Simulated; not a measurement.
Gas-phase electronic energies from the program, PBE0-D4/def2-TZVP geometries. CCSD(T)/CBS adds triple-zeta CCSD(T) − MP2 to the extrapolated MP2 energy (def2 sets, frozen cores). This one scheme is used for every species. DFT in def2-TZVPP. Triplets are unrestricted, without spin–orbit coupling.

`C[Si]1(Cl)[SiH2][SiH2]1` → `[CH2]` (triplet) + `Cl[SiH]1[SiH2][SiH2]1`  (formal loss of a carbene)

CCSD(T)/CBS gives +484.5 kJ/mol.

Task: Another level gave +489.1 kJ/mol. Which?
A. HF/def2-TZVPP
B. PBE0/def2-TZVPP
C. MP2/def2-TZVPP
D. r2SCAN-D4/def2-TZVPP

Result: C. MP2/def2-TZVPP 489.1, HF/def2-TZVPP 330.2, r2SCAN-D4 463.9, PBE0 475.5 kJ/mol.

Largest T1 diagnostic among the species: 0.014.

In def2-TZVPP, CCSD(T) changes the Hartree–Fock value by +142.0 kJ/mol (the triples alone add +12.3 kJ/mol) and MP2 changes it by +158.9 kJ/mol. From PBE to PBE0 (25 % exact exchange), in def2-TZVPP and without D4, ΔE moves by −7.5 kJ/mol. The D4 term adds +13.4 kJ/mol with B3LYP and +7.5 kJ/mol with PBE0; it sums over pairs of atoms, weighted by their polarisabilities, and B3LYP, whose exchange is more repulsive, gets the larger term.

B3LYP here is the variant with VWN-RPA as its local correlation; programs differ in this.

CCSD(T)/CBS has its own doubt, a few kJ/mol and more with outer-core shells, so smaller differences from it don't rank the levels.

Wall-clock times of runs on species here (3 to 12 atoms): PBE0-D4/def2-TZVPP single point (3 runs), 0.5 to 4.7 s each on 2 to 4 threads; PBE0-D4/def2-TZVP vibrational analysis (2 runs), 1.9 s to 2.7 min each on 2 threads. They ran on various AMD EPYC and Arm Neoverse processors. The hosts were shared, so the times are rough. The program was a development build.
